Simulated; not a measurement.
Sc, configuration [Ar] 3d1 4s2.

Calculated with a radial shooting solver on a logarithmic mesh with Libxc functionals: scalar-relativistic Kohn-Sham, HCTH/407, spin-polarised, spherical densities, finite nucleus; open shells are filled with parallel spins first; Fermi nuclear charge, rms radius 3.5459 fm.

Energy parts (hartree):
part                       energy
total                  -764.46868
kinetic                 770.02720
electron-nucleus      -1815.85162
Hartree                 320.70124
exchange-correlation    -39.34550

Orbitals (lengths in bohr, moments of r in powers of bohr; r(90%) holds 90 % of the orbital's charge):
\begin{tabular}{lrrr}
orbital & occ. & eigenvalue (hartree) & r(90%) \\ \hline
1s up & 1 & -161.5112 & 0.131 \\
1s down & 1 & -161.5114 & 0.131 \\
2s up & 1 & -17.49705 & 0.533 \\
2s down & 1 & -17.48845 & 0.533 \\
2p up & 3 & -14.35365 & 0.505 \\
2p down & 3 & -14.34709 & 0.505 \\
3s up & 1 & -2.06067 & 1.61 \\
3s down & 1 & -2.02755 & 1.60 \\
3p up & 3 & -1.27245 & 1.79 \\
3p down & 3 & -1.23850 & 1.79 \\
3d up & 1 & -0.14225 & 3.19 \\
4s up & 1 & -0.15930 & 5.67 \\
4s down & 1 & -0.14679 & 5.88 \\
\end{tabular}

The highest occupied level is 3d up at -3.871 eV. For comparison, the ionisation energy in NIST's Atomic Spectra Database is 6.561 eV (measured). In exact Kohn-Sham theory the highest level is minus the ionisation energy, but local and semilocal functionals leave it too shallow, through self-interaction and a potential that decays too fast; potentials with the right tail come closer. Summed over all electrons, <r^2> = 50.78 bohr^2, which gives a Langevin (diamagnetic) susceptibility term of -40.2 x 10^-6 cm^3/mol. The spin density at the nucleus is 0.1365 e/bohr^3 (1s 0.0088, 2s -0.2963, 3s 0.0434, 4s 0.3807).

Empty levels of this run are not shown, since the potential may be unsettled where no density lies.

Timing: the run behind this took 0.47 s (wall time) on one thread (processor not recorded).
